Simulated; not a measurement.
Molecule: BaCl$_{2}$, charge 0, multiplicity 3 (an excited triplet; the ground state is a closed-shell singlet). SMILES of the parent species: [Cl][Ba][Cl]
Geometry: optimised at B3LYP-D3(BJ)/def2-TZVP.

Computed values are from the program. Conventions: valence correlation only, UHF/UKS for unpaired electrons, spin-orbit terms neglected. Frozen are the shells of the preceding noble gas and the d and f shells that filled before the atom's block. The outer core of K, Ca and their heavier congeners is not correlated, a term that matters for these elements. Past Kr the def2 sets carry scalar-relativistic core potentials.

In def2-SVPD, as in the largest basis, the Hartree-Fock reference is not the lowest determinant (it is unstable); the coupled-cluster values rest on that reference. 

Question: What is the highest harmonic wavenumber at B3LYP-D3(BJ)/def2-TZVP?

Answer: 191 cm⁻¹.

Question: What is the dipole moment at CCSD(T)/def2-SVPD?

Answer: 0.00 D.

Question: What is the zero-point energy at B3LYP-D3(BJ)/def2-TZVP, harmonic?

Answer: 2.6 kJ/mol.

Question: What is the T1 diagnostic at CCSD/def2-TZVPPD?

Answer: 0.016.
